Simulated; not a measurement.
Program: an electronic-structure code.

Input file:

```yaml
crystal:
  periodic: [false, false, false]
  atoms:
    - { symbol: Si, position_ang: [-0.075484, -0.285495, 0.415365] }
    - { symbol: H, position_ang: [0.587202, 0.884203, 0.938324] }
    - { symbol: O, position_ang: [0.953746, -0.291236, -1.072879] }
    - { symbol: C, position_ang: [2.208101, -0.985855, -1.110875] }
    - { symbol: H, position_ang: [2.601692, -0.401629, -2.004529] }
    - { symbol: H, position_ang: [2.785562, -0.519089, -0.252854] }
    - { symbol: H, position_ang: [1.990066, -2.033115, -1.219523] }
    - { symbol: O, position_ang: [-1.478022, 0.328764, -0.162511] }
    - { symbol: C, position_ang: [-1.573796, 1.650752, -0.751106] }
    - { symbol: H, position_ang: [-2.566306, 2.014702, -0.459648] }
    - { symbol: H, position_ang: [-0.926285, 2.369162, -0.247983] }
    - { symbol: H, position_ang: [-1.399071, 1.56596, -1.828392] }
    - { symbol: O, position_ang: [-0.856199, -1.526362, 1.294447] }
    - { symbol: H, position_ang: [-1.56329, -1.884194, 0.790631] }
basis:
  gaussian: { orbitals: "6-31G" }
hamiltonian:
  xc: b3lyp
md:
  timestep: 0.25
  n_steps: 25
  ensemble: npt_langevin
  temperature: 300.0
  initial_velocities: maxwell_boltzmann
  seed: 795790
  pressure: 1.0
```

Launched with:

```bash
$ dft run input.yaml --threads 1 --pin off --max-ram 2048MiB --backend cpu --events-out ev --progress --plain --runs-dir out
```

Task: What happens when this is run?

Result: The program refused the input.

```
Error: invalid value for `basis.gaussian`: such a run doesn't read md.pressure; remove what it names
```

The B3LYP/6-31G dynamics run behind this (14 atoms in its input) lasted 0.02 s of wall time on one thread of Intel Xeon Platinum 8488C (Sapphire Rapids). The host was shared with other jobs. The program was a development build.
